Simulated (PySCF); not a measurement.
PySCF input (M06-2X/def2-TZVPD):

```python
from pyscf import gto, scf, dft

mol = gto.M(
    atom='''
    C     1.58093010    0.04953942   -0.02995235
    C     0.13464178    0.21458987    0.11555594
    C    -1.00848071    0.68539638    0.42164528
    C    -1.20181285   -0.59983899   -0.29285054
    H     1.92310216   -0.86717315    0.45622775
    H     1.86685404   -0.00290909   -1.08319088
    H     2.09874659    0.89600882    0.42635425
    H    -1.43097948   -1.51079291    0.25645335
    H    -1.48939321   -0.61325378   -1.34223451
    ''',
    basis='def2-tzvpd',
    charge=0,
    spin=1,
    verbose=4,
)

mf = dft.UKS(mol, xc='m062x').density_fit(auxbasis='def2-universal-jkfit')
mf.grids.level = 4
mf.conv_tol = 1e-9
mf.max_cycle = 100
mf.max_memory = 1500
mf.kernel()
if not mf.converged:
    mf = mf.newton()
    mf.kernel(mf.make_rdm1())
for _ in range(2):
    mo, _, stable, _ = mf.stability(return_status=True)
    if stable:
        break
    mf.kernel(mf.make_rdm1(mo, mf.mo_occ))
mf.analyze()
```

End of the output:

```
Extra cycle  E= -155.244888850437  delta_E= -2.07e-11  |g|= 8.79e-06  |ddm|= 4.33e-05
converged SCF energy = -155.244888850437  <S^2> = 0.75704143  2S+1 = 2.0070291
uhf_internal: lowest eigs of H = [0.14461842 0.23191477 0.30974766]
<class 'pyscf.df.df_jk.DFUKS'> wavefunction is stable in the internal stability analysis
**** SCF Summaries ****
Total Energy =                        -155.244888850436951
Nuclear Repulsion Energy =             100.545120534698469
One-electron Energy =                 -405.979910398308448
Two-electron Energy =                  150.189901013173028
Two-electron Coulomb Energy =          173.603625122369181
DFT Exchange-Correlation Energy =      -23.413724109196146
HOMO-LUMO gap [eV] =                     5.612824132032721
**** MO energy ****
                             alpha | beta                alpha | beta
MO #1   energy= -10.5735799210207  | -10.5710026693412  occ= 1 | 1
MO #2   energy= -10.5687221171044  | -10.5680563479164  occ= 1 | 1
MO #3   energy= -10.5603411931351  | -10.5603088569026  occ= 1 | 1
MO #4   energy= -10.5581512569062  | -10.5507780363727  occ= 1 | 1
MO #5   energy= -0.977127352104837 | -0.964391432407545 occ= 1 | 1
MO #6   energy= -0.843796367923069 | -0.840887372941552 occ= 1 | 1
MO #7   energy= -0.695024043996128 | -0.680917093046016 occ= 1 | 1
MO #8   energy= -0.571095512855639 | -0.56157240385377  occ= 1 | 1
MO #9   energy= -0.533133790604469 | -0.527424066064751 occ= 1 | 1
MO #10  energy= -0.518377131704062 | -0.511634149539227 occ= 1 | 1
MO #11  energy= -0.490314203523102 | -0.487871827810571 occ= 1 | 1
MO #12  energy= -0.450889191044361 | -0.414797460384051 occ= 1 | 1
MO #13  energy= -0.425302334588512 | -0.390596064687539 occ= 1 | 1
MO #14  energy= -0.314913490725807 | -0.304709503444339 occ= 1 | 1
MO #15  energy= -0.277422066206196 | -0.0711545821498021 occ= 1 | 0
MO #16  energy= 0.0158871370194404 | 0.0164207092053095 occ= 0 | 0
MO #17  energy= 0.0412150280968046 | 0.0396886108013873 occ= 0 | 0
MO #18  energy= 0.0557686018162128 | 0.0608997156510686 occ= 0 | 0
MO #19  energy= 0.0607503594824181 | 0.0650548036090877 occ= 0 | 0
MO #20  energy= 0.0697217155846327 | 0.0667150424789953 occ= 0 | 0
MO #21  energy= 0.0869055397905568 | 0.0850725891085458 occ= 0 | 0
MO #22  energy= 0.0954571825825957 | 0.0937958694083961 occ= 0 | 0
MO #23  energy= 0.106567547426821  | 0.106157611533545  occ= 0 | 0
MO #24  energy= 0.122266666231635  | 0.115155787639884  occ= 0 | 0
MO #25  energy= 0.13337437973772   | 0.131775739529678  occ= 0 | 0
MO #26  energy= 0.147931492095852  | 0.146328417751867  occ= 0 | 0
MO #27  energy= 0.157731881273409  | 0.153203097793833  occ= 0 | 0
MO #28  energy= 0.166801053710069  | 0.166918853614522  occ= 0 | 0
MO #29  energy= 0.187156487265004  | 0.181063099912086  occ= 0 | 0
MO #30  energy= 0.187966521642028  | 0.188261778036863  occ= 0 | 0
MO #31  energy= 0.197884081554488  | 0.192312511367709  occ= 0 | 0
MO #32  energy= 0.213518137544421  | 0.211304082717668  occ= 0 | 0
MO #33  energy= 0.223908774160322  | 0.22269775331337   occ= 0 | 0
MO #34  energy= 0.241511931424629  | 0.226910227197494  occ= 0 | 0
MO #35  energy= 0.244371947706391  | 0.236799777716853  occ= 0 | 0
MO #36  energy= 0.253749716619899  | 0.249658481322569  occ= 0 | 0
MO #37  energy= 0.263518785835572  | 0.259416824259284  occ= 0 | 0
MO #38  energy= 0.275421676963933  | 0.275127167529791  occ= 0 | 0
MO #39  energy= 0.279268457777202  | 0.27517687433787   occ= 0 | 0
MO #40  energy= 0.284036116318784  | 0.281219358432088  occ= 0 | 0
MO #41  energy= 0.288759258879318  | 0.287188731801369  occ= 0 | 0
MO #42  energy= 0.295589616917589  | 0.291338628288134  occ= 0 | 0
MO #43  energy= 0.299979527224789  | 0.299101992972118  occ= 0 | 0
MO #44  energy= 0.302462045281469  | 0.29931429145155   occ= 0 | 0
MO #45  energy= 0.316130008519999  | 0.311657285019763  occ= 0 | 0
MO #46  energy= 0.328759139808757  | 0.328875704365369  occ= 0 | 0
MO #47  energy= 0.330116820507685  | 0.329292632086574  occ= 0 | 0
MO #48  energy= 0.3391410974012    | 0.33927235673574   occ= 0 | 0
MO #49  energy= 0.35189500073446   | 0.353449367599227  occ= 0 | 0
MO #50  energy= 0.381034504575328  | 0.363254786663955  occ= 0 | 0
MO #51  energy= 0.39216469963767   | 0.379824871889123  occ= 0 | 0
MO #52  energy= 0.393674012713659  | 0.386660150885551  occ= 0 | 0
MO #53  energy= 0.399753380333266  | 0.397065947887755  occ= 0 | 0
MO #54  energy= 0.404684158980017  | 0.401005345603088  occ= 0 | 0
MO #55  energy= 0.416882090939415  | 0.408114066094246  occ= 0 | 0
MO #56  energy= 0.421347174707226  | 0.413399547630073  occ= 0 | 0
MO #57  energy= 0.427876987381863  | 0.422515722551331  occ= 0 | 0
MO #58  energy= 0.444460674088765  | 0.437954240740749  occ= 0 | 0
MO #59  energy= 0.448153672985783  | 0.446371036391392  occ= 0 | 0
MO #60  energy= 0.467517370655947  | 0.462648146062011  occ= 0 | 0
MO #61  energy= 0.480952621920192  | 0.475678564144629  occ= 0 | 0
MO #62  energy= 0.48972086842898   | 0.48954327949418   occ= 0 | 0
MO #63  energy= 0.505569403897146  | 0.500767726391212  occ= 0 | 0
MO #64  energy= 0.513762101192215  | 0.503307968546448  occ= 0 | 0
MO #65  energy= 0.52511760253659   | 0.525802429094531  occ= 0 | 0
MO #66  energy= 0.541193439285556  | 0.530986988143258  occ= 0 | 0
MO #67  energy= 0.541459912588294  | 0.534860190249048  occ= 0 | 0
MO #68  energy= 0.59394194679446   | 0.59081718084248   occ= 0 | 0
MO #69  energy= 0.605180923193411  | 0.603550117671754  occ= 0 | 0
MO #70  energy= 0.611190194950362  | 0.607018795996481  occ= 0 | 0
MO #71  energy= 0.628184223196461  | 0.622242557844467  occ= 0 | 0
MO #72  energy= 0.633930849376091  | 0.636543999853041  occ= 0 | 0
MO #73  energy= 0.646376606758236  | 0.643635943259658  occ= 0 | 0
MO #74  energy= 0.654027832791743  | 0.652439603483696  occ= 0 | 0
MO #75  energy= 0.669022382458533  | 0.665002838041844  occ= 0 | 0
MO #76  energy= 0.708527956432017  | 0.705515543707567  occ= 0 | 0
MO #77  energy= 0.720462724750522  | 0.721523890782934  occ= 0 | 0
MO #78  energy= 0.732624487005727  | 0.726206788765711  occ= 0 | 0
MO #79  energy= 0.736075240447267  | 0.736997001870888  occ= 0 | 0
MO #80  energy= 0.74487604749051   | 0.744918915011628  occ= 0 | 0
MO #81  energy= 0.7513656712832    | 0.750938744730414  occ= 0 | 0
MO #82  energy= 0.761328404692225  | 0.760150309494388  occ= 0 | 0
MO #83  energy= 0.809710314345818  | 0.800685730671773  occ= 0 | 0
MO #84  energy= 0.850584343953289  | 0.849616184945948  occ= 0 | 0
MO #85  energy= 0.868834962666381  | 0.865430835439233  occ= 0 | 0
MO #86  energy= 0.924415494349482  | 0.921265269950052  occ= 0 | 0
MO #87  energy= 0.951609824811289  | 0.9541374976668    occ= 0 | 0
MO #88  energy= 0.977944289847755  | 0.977236308292407  occ= 0 | 0
MO #89  energy= 0.987882347365366  | 0.988927079123383  occ= 0 | 0
MO #90  energy= 1.01954165168876   | 1.02260465993733   occ= 0 | 0
MO #91  energy= 1.08622545131949   | 1.08943301437606   occ= 0 | 0
MO #92  energy= 1.10007361872088   | 1.1025216609809    occ= 0 | 0
MO #93  energy= 1.10605860299115   | 1.10850072269966   occ= 0 | 0
MO #94  energy= 1.18447604959301   | 1.18642967666594   occ= 0 | 0
MO #95  energy= 1.20282107546089   | 1.20379746339      occ= 0 | 0
MO #96  energy= 1.22457825362117   | 1.22373150411494   occ= 0 | 0
MO #97  energy= 1.24240226968558   | 1.24659255527572   occ= 0 | 0
MO #98  energy= 1.26180753775748   | 1.26146795966077   occ= 0 | 0
MO #99  energy= 1.31870997326741   | 1.31632283896189   occ= 0 | 0
MO #100 energy= 1.35935506515878   | 1.36052263479213   occ= 0 | 0
MO #101 energy= 1.38692318183357   | 1.38860258712378   occ= 0 | 0
MO #102 energy= 1.40936294848863   | 1.4031321348499    occ= 0 | 0
MO #103 energy= 1.49497093055842   | 1.4951143690113    occ= 0 | 0
MO #104 energy= 1.52333953302191   | 1.52308534521584   occ= 0 | 0
[...]
```
